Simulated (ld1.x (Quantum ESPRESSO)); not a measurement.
**How hard is this Eu (Z = 63) ultrasoft potential?**

* Element: Eu (Z = 63)
* Generator: ld1.x (Quantum ESPRESSO) 7.5
* Type: ultrasoft
* Functional: PBE
* Relativity: scalar-relativistic
* Frozen core: [Kr] 4d10
* Valence charge: 17
* Reference configuration: 4f7 5s2 5p6 5d0 6s1 6p1
* Partial waves: 5s (bound): rcut 1.75, rcutus 1.85 bohr; 6s (bound): rcut 1.75, rcutus 1.85 bohr; 5p (bound): rcut 2.15, rcutus 2.60 bohr; 6p (bound): rcut 2.15, rcutus 2.60 bohr; 5d (bound, empty): rcut 2.65, rcutus 3.60 bohr; 5d channel at 0.35 Ry: rcut 2.65, rcutus 3.60 bohr; 4f (bound): rcut 0.95, rcutus 1.30 bohr; 4f channel at 0.1 Ry: rcut 0.95, rcutus 1.30 bohr
* Local potential: all-electron potential smoothed inside 2.70 bohr (lloc = -1)
* Core correction: a·sin(br)/r model core inside 0.75 bohr
* Augmentation charge: PSQ, inside the norm-conserving radii

The pseudo-atom Hamiltonian at the reference potential is diagonalised in spherical Bessel functions j_l(qr) that vanish at 20 bohr, with q² up to the cutoff. All-electron valence levels (Ry): 5s -3.3828, 6s -0.3201, 5p -1.8462, 6p -0.1313, 5d -0.1867, 4f -0.2962.

How do the lowest levels (Ry) of each channel move with the cutoff, and are there ghosts?

```
cutoff (Ry)     s #1     s #2     p #1     p #2     d #1     f #1  Σ f·Δε (mRy)
          8  -3.3364  -0.3163  -1.8336  -0.1150  -0.1866   0.0704        2755.3
         15  -3.3814  -0.3200  -1.8459  -0.1285  -0.1867   0.0703        2573.7
         30  -3.3828  -0.3201  -1.8462  -0.1312  -0.1867   0.0703        2565.7
         45  -3.3828  -0.3201  -1.8463  -0.1313  -0.1867   0.0433        2376.5
         70  -3.3828  -0.3201  -1.8463  -0.1313  -0.1867  -0.2830          92.5
        100  -3.3829  -0.3201  -1.8463  -0.1313  -0.1867  -0.2947          10.4
        160  -3.3829  -0.3201  -1.8463  -0.1313  -0.1867  -0.2960           1.1
        230  -3.3829  -0.3201  -1.8463  -0.1313  -0.1867  -0.2962           0.2
        400  -3.3829  -0.3201  -1.8463  -0.1313  -0.1867  -0.2962           0.0
```

Result: no extra level below or beside the all-electron valence levels (s, p, d, f tested); 10 mRy is reached at 110 Ry and 1 mRy at 180 Ry.

Its largest configuration-test error is -1053 meV.

Time and hardware: the calculation behind this took 3.1 s (wall time) on one thread (processor not recorded).
